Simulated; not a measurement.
A geometry optimisation was started from the structure below. GeBr2, multiplicity 3.

```xyz
3

Ge     0.0113    -0.0157     0.9696
Br     0.9818    -1.5264    -0.4927
Br    -0.9931     1.5421    -0.4769
```
Charge 0, spin multiplicity 3.

### Question
Where does a relaxation with PBE0/def2-TZVP, unrestricted take it?

### Answer
After 4 energy evaluations the energy has fallen by 12.88 kJ/mol and the intended bonds are there, in a shape that is bent, 120°. The end point (C2v): minimum.

Final geometry:
Distances (Å): Ge1–Br2 2.311, Ge1–Br3 2.311; angles (°): Br2–Ge1–Br3 120.2.

At this level the state lies 220.7 kJ/mol above the end found at multiplicity 1. At the end point <S²> = 2.01. Bonds are judged by distance (1.2 times the sum of covalent radii, 1.32 for bridging hydrogen, 1.5 where pieces are held stiffly; atoms across a flat four-ring of two O, N, S or halogen bridges, and doubly bridged s-block atoms, are not joined).
